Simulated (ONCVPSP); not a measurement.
PBE ONCV dataset for At, non-relativistic all-electron reference.

astatine, optimised norm-conserving Vanderbilt (ONCV), made with ONCVPSP 4.0.1 (PBE, non-relativistic). Core [Xe], reference 4f14 5d10 6s2 6p4 (charge +1). Waves: 6s: rc 2.05 bohr, ncon 3, nbas 6, qcut 3.3 1/bohr, 2 projectors, debl 3.6 Ha; 6p: rc 1.85 bohr, ncon 4, nbas 7, qcut 4.3 1/bohr, 2 projectors, debl 1.5 Ha; 5d: rc 1.30 bohr, ncon 4, nbas 9, qcut 14.1 1/bohr, 3 projectors, debl 0.4 Ha; 4f: rc 0.80 bohr, ncon 5, nbas 9, qcut 21.4 1/bohr, 1 projector. Local part: polynomial inside 0.60 bohr (lpopt 4, dvloc0 2 Ha). Core correction: none.

In the d channel the program set the typed energies aside and used -1.963, 0.250, 0.650 Ha.

Poles of the logarithmic derivatives, all-electron (AE) and pseudo (PS). s: poles at -5.8, 1.0 (AE) and -3.2, 1.0 (PS) Ha. p: poles at -4.3, 3.2 (AE) and -3.5, 3.2 (PS) Ha. d: poles at 0.2 (AE) and 0.2 (PS) Ha. f: poles at -7.5 (AE) and -7.5 (PS) Ha. Test radii: s 2.08, p 1.88, d 1.32, f 0.81 bohr.

- Cutoffs needed: 226 Ha and 496 Ha (the cutoffs (Ha) at which the residual kinetic energy of the hardest occupied pseudo-wave falls to 1 and 0.1 mHa per electron)
- Ghost test: ghosts flagged at negative energy: s at -740.2 eV, s at -86.1 eV, p at -96.5 eV; GHOST(+) flagged for p at 85.8 eV; a true bound ghost makes a file unfit for plane-wave use
- Largest excitation error: +21 meV (all-electron minus pseudo) for 4f14 5d10 6s2 6p1, out of 4 test configurations

Cost: the ONCVPSP run behind this took 6.2 s of wall time on one thread (processor not recorded).
